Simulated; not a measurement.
`BB1CN1` + `OC[SiH2]Cl` → `BCO` + `Cl[SiH2]B1CN1`  (redistribution)

Isolated molecules relaxed with PBE0-D4/def2-TZVP; ΔE leaves out vibrations. CBS: MP2 limit from def2 TZ/QZ plus the TZ coupled-cluster correction, frozen cores. DFT in def2-TZVPP. B3LYP here is the variant with VWN-RPA as its local correlation; programs differ in this. HSE06 is defined as in plane-wave codes. One conformer a species, not always the lowest. Close contacts that the SMILES don't draw, and that count in the energies: O···B 1.68 Å in `BCO`.

`BB1CN1`:

```xyz
9

B    -0.254   -1.390   -1.144
B    -0.198   -0.179   -0.051
C     0.711    0.858    0.740
N    -0.727    0.754    0.778
H    -0.165   -1.166   -2.317
H    -0.302   -2.540   -0.816
H     1.246    0.571    1.643
H     1.156    1.691    0.195
H    -1.468    1.402    0.973
```

`OC[SiH2]Cl`:

Cartesian coordinates in Å:
```
O 0.990 -0.883 -1.139
C 0.903 0.106 -0.129
Si -0.879 0.490 0.337
Cl -1.749 -1.325 0.810
H 0.500 -1.657 -0.846
H 1.369 1.011 -0.530
H 1.477 -0.172 0.767
H -0.968 1.371 1.527
H -1.642 1.059 -0.798
```

`BCO`:

Cartesian coordinates in Å:
```
B -0.696 0.449 0.342
C 0.790 0.045 0.159
O -0.081 -0.361 -0.991
H -1.064 1.536 0.013
H -1.414 -0.283 0.964
H 1.227 -0.823 0.644
H 1.536 0.732 -0.226
H -0.298 -1.295 -0.904
```

`Cl[SiH2]B1CN1`:

Cartesian coordinates in Å:
```
Cl 1.888 0.829 2.290
Si 1.733 -0.143 0.475
B -0.140 0.002 -0.165
C -1.701 -0.083 0.003
N -0.954 0.273 -1.198
H 2.109 -1.564 0.689
H 2.723 0.479 -0.440
H -2.254 0.717 0.492
H -2.218 -1.041 -0.006
H -1.185 0.532 -2.139
```

```
             level  ΔE (kJ/mol)  difference from CCSD(T)/CBS
           BLYP-D4          0.0                          9.9
         r2SCAN-D4         -7.1                          2.8
          B3LYP-D4         -0.2                          9.7
          BHLYP-D4          3.5                         13.4
      CAM-B3LYP-D4         -4.6                          5.3
           ωB97X-V         -8.1                          1.8
           ωB97M-V         -9.2                          0.7
            r2SCAN         -7.1                          2.8
              PBE0        -10.3                         -0.4
             HSE06        -10.3                         -0.4
           LC-ωPBE        -15.6                         -5.7
       HF/def2-SVP         10.7                         20.6
     CCSD/def2-SVP        -21.3                        -11.4
     HF/def2-TZVPP         17.0                         26.9
   CCSD/def2-TZVPP         -9.6                          0.3
SCS-MP2/def2-QZVPP        -10.6                         -0.7
       CCSD(T)/CBS         -9.9                            0
```

Largest T1 diagnostic among the species: 0.015.

Leaving LDA and LC-ωPBE aside and taking each functional with its dispersion term where it has one, the values, not all of them listed here, spread over 16.4 kJ/mol, from PBE-QIDH to BHLYP-D4. LDA lies −9.1 kJ/mol from PBE without D4. At CCSD(T), def2-SVP lies −16.3 kJ/mol from the extrapolated value and def2-TZVPP −4.7 kJ/mol. From BLYP to BHLYP (50 % exact exchange), in def2-TZVPP and without D4, ΔE moves by +4.4 kJ/mol.

CCSD(T)/CBS has its own doubt, a few kJ/mol and more with outer-core shells, so smaller differences from it don't rank the levels.

Wall times of runs on species here (8 to 10 atoms): BLYP-D4/def2-TZVPP single point (4 runs), 1.2 to 2.8 s each; BHLYP-D4/def2-TZVPP single point (4 runs), 1.7 to 4.1 s each; B3LYP-D4/def2-TZVPP single point (4 runs), 2.2 to 6.5 s each; wB97X-V/def2-TZVPP single point (4 runs), 4.8 to 11 s each; MP2/def2-QZVPP single point (4 runs), 10 to 25 s each; PBE0-D4/def2-TZVP vibrational analysis (4 runs), 49 s to 2.5 min each. They ran on 2 to 4 threads of Arm Neoverse V1 or Arm Neoverse V2 (where recorded). Some hosts were shared, so the times are rough. The program was a development build.
